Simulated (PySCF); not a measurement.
C2H4OSe, SMILES C1OC[Se]1. Atoms are numbered in the order given.

```xyz
8

C      0.0000     1.1056     0.8501
O      0.0000     0.0000     1.7369
C      0.0000    -1.1056     0.8501
Se     0.0000     0.0000    -0.8203
H      0.9119     1.7353     0.9486
H     -0.9119     1.7353     0.9486
H     -0.9119    -1.7353     0.9486
H      0.9119    -1.7353     0.9486
```

The structure is a stationary point at PBE-D3(BJ)/def2-SVP. The structure was generated by enumeration, and PubChem lists no compound with its InChIKey, so it may never have been made.

Two levels are set side by side: PBE/pcSseg-1 (PySCF) and PBE0/pcSseg-1 (PySCF). GIAO shifts against H2O (¹⁷O), Me2Se (⁷⁷Se), TMS (¹H), TMS (¹³C) at the same level; non-relativistic, no solvent, atoms listed together averaged. Differences are taken from unrounded values.

```tsv
quantity	PBE
δ(¹³C) of C1, C3 (ppm)	79.9
δ(¹⁷O) of O2 (ppm)	75.5
δ(⁷⁷Se) of Se4 (ppm)	454.4
δ(¹H) of H5, H6, H7, H8 (ppm)	6.42
```

Task: These are the PBE values. What does PBE0 give? (An estimate is asked for; the answer gives what the named calculation found.)

Result: 
```tsv
quantity	PBE0	PBE minus PBE0
δ(¹³C) of C1, C3 (ppm)	77.1	2.9
δ(¹⁷O) of O2 (ppm)	62.5	13.0
δ(⁷⁷Se) of Se4 (ppm)	452.4	2.0
δ(¹H) of H5, H6, H7, H8 (ppm)	6.24	0.18
```

Rough cost on one machine, each run with all the roots and properties that it gave: PBE0 against PBE within a factor of 2.
